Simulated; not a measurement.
A set of 12 reactions (carbene extrusion), with CCSD(T)/CBS values in kJ/mol:

```csv
reaction,ΔE
`C#CCOC` → `C#CCO` + `[CH2]` (triplet),390.1
`C=COCCC` → `C=COCC` + `[CH2]` (triplet),435.2
`[CH3][Zn][CH2]F` → `[CH3][Zn][F]` + `[CH2]` (triplet),252.0
`CCC(C)S` → `[CH2]` (triplet) + `CC(C)S`,436.1
`[CH3][GeH]([Cl])[SeH]` → `[CH2]` (triplet) + `[Cl][GeH2][SeH]`,487.0
`CC[Si]C` → `C[Si]C` + `[CH2]` (triplet),422.6
`[SiH3][SiH2]C[TeH]` → `[CH2]` (triplet) + `[SiH3][SiH2][TeH]`,383.4
`CCCC(C)(C)CC` → `CCCC(C)CC` + `[CH2]` (triplet),442.8
`COB(Br)OC` → `[CH2]` (triplet) + `COB(O)Br`,383.1
`FC(F)F` → `F[C]F` + H–F,247.1
`CC[SiH2]N` → `[CH2]` (triplet) + `C[SiH2]N`,424.5
`[CH3][Zn][CH2]F` → `[CH2]` (triplet) + `F[CH2][ZnH]`,468.4
```

Computed with an electronic-structure code on PBE0-D4/def2-TZVP structures; ΔE is electronic, products minus reactants. CCSD(T)/CBS adds triple-zeta CCSD(T) − MP2 to the extrapolated MP2 energy (def2 sets, frozen cores). Small cases extrapolate CCSD(T) itself. DFT in def2-TZVPP. B3LYP here is the variant with VWN-RPA as its local correlation; programs differ in this. Triplets are unrestricted, without spin–orbit coupling. Elements past krypton have def2 core potentials. For Br, Ge, Se, Te outer-core shells are correlated without core-valence functions, which leaves a few kJ/mol of doubt a bond. Scalar relativity is left out up to krypton. One conformer a species, not always the lowest.

Task: Give the mean, mean absolute and largest difference (level minus CCSD(T)/CBS, kJ/mol) for: PBE-D4, r2SCAN-D4, ωB97X-V, B2PLYP, r2SCAN, B3LYP, HF/def2-TZVPP, MP2/def2-TZVPP, SCS-MP2/def2-TZVPP, CCSD/def2-TZVPP, CCSD(T)/def2-TZVPP, HF/def2-QZVPP, MP2/def2-QZVPP, MP2/CBS(def2). (Best estimate.)

Result: Computed: 
```tsv
level	mean	mean absolute	largest
PBE-D4	6.3	6.3	22.5
r2SCAN-D4	-19.6	23.7	-30.2
ωB97X-V	10.5	10.5	19.7
B2PLYP	-9.5	10.2	-18.9
r2SCAN	-21.5	25.5	-32.8
B3LYP	-17.1	17.3	-34.5
HF/def2-TZVPP	-139.2	139.2	-166.1
MP2/def2-TZVPP	3.1	3.4	13.2
SCS-MP2/def2-TZVPP	2.9	2.9	6.6
CCSD/def2-TZVPP	-20.4	20.5	-26.5
CCSD(T)/def2-TZVPP	-9.6	9.6	-14.0
HF/def2-QZVPP	-139.6	139.6	-166.2
MP2/def2-QZVPP	8.4	8.4	12.5
MP2/CBS(def2)	12.5	12.5	18.3
```

The largest T1 diagnostic in the set is 0.017, for `F[C]F` (customary mark 0.02).

CCSD(T)/CBS is a level of theory with its own doubt, and the functionals carry their triple-zeta basis error, so these figures describe this set and don't rank the functionals.

Wall times of runs on species here (2 to 26 atoms): PBE-D4/def2-TZVPP single point (25 runs), 0.2 to 10 s each on 2 to 6 threads, plus one NVIDIA H100 GPU for 4 of the runs; wB97X-V/def2-TZVPP single point (25 runs), 0.4 to 12 s each on 2 to 6 threads, plus one NVIDIA H100 GPU for 4 of the runs; PBE0-D4/def2-TZVP relaxation (25 runs), 0.76 to 95 s each on 2 to 6 threads, plus one NVIDIA H100 GPU for 4 of the runs; PBE0-D4/def2-TZVP vibrational analysis (20 runs), 1.2 s to 4.3 min each on 2 to 4 threads, plus one NVIDIA H100 GPU for one of the runs. They ran on various AMD EPYC, Arm Neoverse and Intel Xeon processors (where recorded). Some hosts and some GPUs were shared, and the program was a development build.
